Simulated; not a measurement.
Values are calculated unless marked as measured or tabulated.
All-electron atom: Xe4+ in [Kr] 4d10 5s2 5p2.

Code: a radial shooting solver on a logarithmic mesh with Libxc functionals. Model: scalar-relativistic Kohn-Sham, LDA (Slater exchange, Perdew-Wang correlation), spin-polarised, spherical densities, finite nucleus; open shells are filled with parallel spins first (spin-orbit coupling, left out, can overturn this in heavy ions); Fermi nuclear charge, rms radius 4.7859 fm.

Energy parts (eV):
total: -202374.285
kinetic: 212756.703
electron-nucleus: -487626.118
Hartree: 77368.722
exchange-correlation: -4873.593

Orbitals (lengths in bohr, moments of r in powers of bohr; r(max) is where P^2 peaks; r(90%) holds 90 % of the orbital's charge):
orbital,occ.,eigenvalue (eV),<1/r>,r(max),r(90%)
1s up,1,-34381.08,58.05,0.01717,0.0480
1s down,1,-34380.96,58.05,0.01717,0.0480
2s up,1,-5392.151,13.32,0.09706,0.177
2s down,1,-5392.086,13.32,0.09706,0.177
2p up,3,-4846.250,12.72,0.07781,0.163
2p down,3,-4846.155,12.72,0.07781,0.163
3s up,1,-1140.211,4.785,0.2793,0.451
3s down,1,-1140.106,4.785,0.2793,0.451
3p up,3,-963.8292,4.549,0.2731,0.457
3p down,3,-963.7154,4.549,0.2731,0.457
3d up,5,-701.4128,4.310,0.2257,0.441
3d down,5,-701.3057,4.310,0.2257,0.441
4s up,1,-244.0087,1.957,0.6605,1.03
4s down,1,-243.7823,1.957,0.6606,1.03
4p up,3,-187.9912,1.796,0.6926,1.12
4p down,3,-187.7379,1.797,0.6927,1.11
4d up,5,-106.2091,1.521,0.7469,1.32
4d down,5,-105.8272,1.525,0.7466,1.32
5s up,1,-62.9028,0.7700,1.563,2.43
5s down,1,-61.1586,0.7743,1.554,2.43
5p up,2,-48.9291,0.6735,1.756,2.76
5p down,0,-47.1167,0.6732,1.750,2.78

The highest occupied level is 5p up at -48.929 eV. Summed over all electrons, <r^2> = 30.70 bohr^2, which gives a Langevin (diamagnetic) susceptibility term of -24.3 x 10^-6 cm^3/mol. For comparison, the ionisation energy in NIST's Atomic Spectra Database is 54.1 eV (semi-empirical). In exact Kohn-Sham theory the highest level is minus the ionisation energy, but local and semilocal functionals leave it too shallow, through self-interaction and a potential that decays too fast; potentials with the right tail come closer. The spin density at the nucleus is -2.350 e/bohr^3 (1s -0.418, 2s 0.086, 3s -0.005, 4s -0.101, 5s -1.912). The electron density at the nucleus is 2.795e+05 e/bohr^3 (large components only). Spin moment in Bohr magnetons: 2.

Cost: the run behind this took 0.19 s on one thread (processor not recorded).
